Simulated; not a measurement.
Reactions of C$_{3}$H$_{10}$BN, SMILES `BCC(C)N`.

Isolated molecules relaxed with PBE0-D4/def2-TZVP; ΔE leaves out vibrations. CCSD(T)/CBS is the MP2 limit (def2-TZVPP, def2-QZVPP) plus CCSD(T) − MP2 in def2-TZVPP, frozen cores. This one scheme is used for every species. Functionals use def2-TZVPP. B3LYP here is the variant with VWN-RPA as its local correlation; programs differ in this. For Ga, Ge, Se outer-core shells are correlated without core-valence functions, which leaves a few kJ/mol of doubt a bond. Scalar relativity is left out up to krypton. Each species was taken in one conformer, which may not be the lowest.

| reaction | PBE-D4 (eV) | B3LYP-D4 (eV) | HF/CBS(def2) (eV) |
| --- | --- | --- | --- |
| `BCC(C)N` + `[NH2][GaH2]` → `B[NH][GaH2]` + `CC(C)N` | -1.37 | -1.43 | -1.46 |
| `BCC(C)N` + `[GeH3][SeH]` → `B[CH2][GeH2][SeH]` + `CCN` | -0.48 | -0.47 | -0.39 |
| `BCC(C)N` + `NN` → `CNN` + `BCCN` | 0.32 | 0.32 | 0.25 |
| `BCC(C)N` + `C#CC(C)C` → `C#CC(C)(C)C` + `BCCN` | 0.08 | 0.07 | 0.08 |
| `BCC(C)N` + `NC1CO1` → `BC1CO1` + `CC(N)CN` | 0.23 | 0.22 | 0.27 |
| `BCC(C)N` + `C=C(F)[SiH3]` → `B/C=C(\F)[SiH3]` + `CC(C)N` | -0.34 | -0.34 | -0.33 |
| `BCC(C)N` + `SBS` → `BSBS` + `CC(C)N` | -0.83 | -0.81 | -0.80 |
| `BCC(C)N` + `CB(N)N` → `BNB(C)N` + `CC(C)N` | -1.38 | -1.42 | -1.40 |
| `BCC(C)N` + `CB(C)C` → `BB(C)C` + `CCC(C)N` | 0.61 | 0.64 | 0.65 |
| `BCC(C)N` + `C[SiH2]N` → `BCN[SiH2]C` + `CCN` | 0.42 | 0.41 | 0.41 |

Problem. Give the CCSD(T)/CBS values in the same order. (Best estimate.)

Solution. Computed: -1.39, -0.49, 0.38, 0.05, 0.22, -0.30, -0.84, -1.40, 0.65, 0.52 eV.

Largest T1 diagnostic: 0.015, for `BSBS`.

Wall times of runs on species here (6 to 16 atoms): PBE-D4/def2-TZVPP single point (26 runs), 0.4 to 7.5 s each on 2 to 4 threads, plus one NVIDIA H100 GPU for one of the runs; CCSD(T)/def2-QZVPP single point (2 runs), 34 s to 3.7 min each on 2 to 4 threads. They ran on various AMD EPYC, Arm Neoverse and Intel Xeon processors (where recorded). Some hosts and some GPUs were shared with other jobs. The program was a development build.
